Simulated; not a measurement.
F IV, configuration [He] 2p2 3d2 (not the ground configuration). Method: non-relativistic Kohn-Sham, BLYP, spin-polarised, spherical densities, point nucleus; open shells are filled with parallel spins first; computed with a radial shooting solver on a logarithmic mesh with Libxc functionals.

Normalised radial functions P(r) = r R(r), r in bohr:

| r | 3d up |
|---|---|
| 0.01385 | 0.0000 |
| 0.01954 | 0.0000 |
| 0.02757 | 0.0001 |
| 0.03858 | 0.0002 |
| 0.05441 | 0.0007 |
| 0.07676 | 0.0017 |
| 0.1083 | 0.0045 |
| 0.1515 | 0.0110 |
| 0.2137 | 0.0264 |
| 0.3015 | 0.0601 |
| 0.4252 | 0.1278 |
| 0.595 | 0.2435 |
| 0.8394 | 0.4153 |
| 1.184 | 0.6018 |
| 1.67 | 0.7087 |
| 2.337 | 0.6314 |
| 3.297 | 0.3753 |
| 4.65 | 0.1277 |
| 6.559 | 0.0202 |

3d up: eigenvalue -25.026 eV, 0 radial nodes, <r> = 2.09 bohr, 90 % of the charge inside 3.23 bohr.

Timing: the run behind this took 0.07 s of wall time on one thread (processor not recorded).
